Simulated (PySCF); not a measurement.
Ligand exchange on a metal centre used in film growth or etching (MOX3, M = Nb). Gas-phase values, no solvent. One relaxed conformer stands for each flexible species; it need not be the lowest.

Calculation: TPSSh-D3(BJ)/def2-TZVP // TPSS-D3(BJ)/def2-SVP run with PySCF 2.14.0. All candidates: neutral, multiplicity 1. 

```yaml
HOMO–LUMO gap: 6.37 eV
LUMO: -0.90 eV
HOMO: -7.27 eV
```

Task: Which member has these values?
A) [Nb(=O)(OCH3)3]
B) [Nb(=O)(OH)3]
C) [Nb(=O)(F)3]
D) [Nb(=O)(H)3]

Result: A, [Nb(=O)(OCH3)3]. The others give [Nb(=O)(H)3]: 5.31 eV, -3.25 eV, -8.56 eV; [Nb(=O)(OH)3]: 7.00 eV, -1.35 eV, -8.35 eV; [Nb(=O)(F)3]: 6.74 eV, -2.91 eV, -9.65 eV
